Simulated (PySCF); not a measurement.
Species: C4H9NOSi2.
Structure used (GFN2-xTB), in Å, numbered top down from 1:
```
atom  x, y, z in Å
N1    -0.0021   -2.5676    1.0961
C2    -0.1846   -1.5474    0.6086
C3    -0.4321   -0.2693    0.0231
Si4   -2.1109    0.3618    0.8020
C5    -0.7346   -0.3863   -1.4255
O6    -0.4624    0.4461   -2.2498
C7     0.6722    0.7461    0.3219
Si8    2.3883    0.1976   -0.3183
H9    -2.3688    1.6667    0.2036
H10   -3.1624   -0.6065    0.5068
H11   -1.8528    0.4441    2.2367
H12   -1.2920   -1.3046   -1.6957
H13    0.3961    1.6884   -0.1539
H14    0.7221    0.9281    1.3973
H15    2.7768   -1.0114    0.4079
H16    3.3100    1.2942   -0.0194
H17    2.3303   -0.0681   -1.7514
```

Computed, not measured: TDDFT PBE0/def2-SVPD, vertical, gas phase, core orbitals frozen in the response (PySCF 2.14.0, density-fitted response routines).

Transition dipole moments from the ground state, in atomic units and in the frame of the coordinates above (overall signs are arbitrary), for the states with f of 0.002 or more among the lowest 8:

```csv
state,E (eV),μx,μy,μz
S2,5.836,-0.013,-0.051,-0.455
S3,6.433,-0.247,0.159,-0.003
S4,6.918,0.320,0.071,0.037
S5,6.997,-0.011,-0.046,-0.159
S7,7.133,0.288,-0.099,0.058
S8,7.181,0.019,0.035,-0.114
```

Q: Work out the oscillator strengths.

A: f = (2/3) ΔE |μ|² with ΔE in hartree (27.2114 eV).

```
state  |μ|² (au)  |μ| (D)      f
   S2      0.210     1.16  0.030
   S3      0.086     0.75  0.014
   S4      0.109     0.84  0.018
   S5      0.028     0.42  0.005
   S7      0.096     0.79  0.017
   S8      0.014     0.31  0.003
```

Q: Which bond between heavy atoms lies closest to the direction of the S2 transition dipole?

A: C3–C5, at 10° from it; next C5–O6 at 53°.

Q: What angle do the transition dipoles of S2 and S4 make?

A: |cos θ| = |μa·μb| / (|μa| |μb|) = 0.16, so θ ≈ 81° (taken between 0 and 90°, since the signs are arbitrary).

Q: How is the summed strength of these states shared among x, y and z?

A: (2/3) Σ ΔE μα² gives 0.042 for x, 0.007 for y and 0.037 for z, 0.086 in all.

Q: What peak molar absorption coefficient would the strongest computed level give as a lone Gaussian band 0.5 eV wide at half height?

A: ε(max) = 2.175×10⁸ f / FWHM, with the width in cm⁻¹. S2: 2.175×10⁸ × 0.0300 / 4033 ≈ 1600 L mol⁻¹ cm⁻¹.

One conformer stands for the species.

The TDDFT PBE0/def2-SVPD run behind this (17 atoms in its input) needed 1.9 min on one thread of Arm Neoverse V1, with a peak memory of 1 GiB. The host was shared, so the time is rough.
